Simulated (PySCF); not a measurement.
Ga2(mu-NH2)2(Cl)4 (Cl₄Ga₂H₄N₂), SMILES [NH2][Ga]([Cl])[Cl].[Ga]([Cl])([Cl])[NH2] (of the two monomers; the molecule is their bridged dimer), neutral, multiplicity 1.

The structure is a stationary point at B3LYP-D3(BJ)/def2-SVP. The isomer is the one that the SMILES or the coordinates give; other isomers of the formula were not compared. The values are those of a single conformer.

Calculation: TDA-ωB97X/def2-SVPD in PySCF 2.14.0.

Vertical excitations.  State labels are in the subgroup D2h.

| state | symmetry | energy (eV) | λ (nm) | f | main pairs |
|---|---|---|---|---|---|
| S1 | B2g | 7.32 | 169 | 0.000 | HOMO→LUMO 69 %, HOMO−7→LUMO+1 12 % |
| S2 | B3g | 7.40 | 168 | 0.000 | HOMO−1→LUMO 58 %, HOMO−3→LUMO+1 19 % |
| S3 | B2u | 7.46 | 166 | 0.116 | HOMO−3→LUMO 56 %, HOMO−1→LUMO+1 21 % |
| S4 | B1g | 7.49 | 166 | 0.000 | HOMO−4→LUMO 56 %, HOMO−5→LUMO+1 22 %, HOMO−4→LUMO+3 9 % |
| S5 | Au | 7.49 | 165 | 0.000 | HOMO−5→LUMO 55 %, HOMO−4→LUMO+1 22 %, HOMO−5→LUMO+3 9 % |
| S6 | B1u | 7.57 | 164 | 0.337 | HOMO−2→LUMO 62 %, HOMO−6→LUMO+1 17 % |
| T1 | B3g | 6.93 | 179 | 0 | HOMO−1→LUMO 49 %, HOMO−3→LUMO+1 22 %, HOMO−1→LUMO+3 13 %, HOMO−3→LUMO+4 8 % |
| T2 | B2u | 6.95 | 178 | 0 | HOMO−3→LUMO 47 %, HOMO−1→LUMO+1 24 %, HOMO−3→LUMO+3 13 %, HOMO−1→LUMO+4 8 % |
Triplets are in the Tamm–Dancoff approximation.
